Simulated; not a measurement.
Fractional charge and spin in the 7p shell of oganesson: the spin-up occupation runs from 2 to 3 and the spin-down occupation from 2 to 3; the fullest corner is Og, [Rn] 5f14 6d10 7s2 7p(up 3, down 3). Calculated with a radial shooting solver on a logarithmic mesh with Libxc functionals: scalar-relativistic Kohn-Sham, PBE, spin-polarised, spherical densities, finite nucleus; Fermi nuclear charge, rms radius of each element as measured or else 0.836 A^(1/3) + 0.57 fm. Energy (eV) minus the two flat planes that join the four corners (they meet along the diagonal where the two added fractions sum to one electron); zero is where a piecewise linear energy would lie.

down \ up,2,2.25,2.5,2.75,3
2,0.000,-0.756,-1.003,-0.748,0.000
2.25,-0.756,-0.962,-0.670,0.114,-0.687
2.5,-1.003,-0.670,0.152,-0.614,-0.910
2.75,-0.748,0.114,-0.614,-0.874,-0.677
3,0.000,-0.687,-0.910,-0.677,0.000

Corners above the fullest one (they belong to Og+ and the next ion): (up 3, down 2) 10.687 eV, (up 2, down 3) 10.687 eV, (up 2, down 2) 29.643 eV. With half an added electron in each spin the energy lies 0.152 eV from the planes, and with half an added electron in spin up alone -1.003 eV. The planes are only a guide here: the flat-plane condition holds for ground states with one frontier orbital, while this shell is degenerate and averaged over m.

Cost: 15 timed runs behind this needed 0.47 to 5.6 s of wall time each (median 0.48 s), on one thread (processor not recorded).
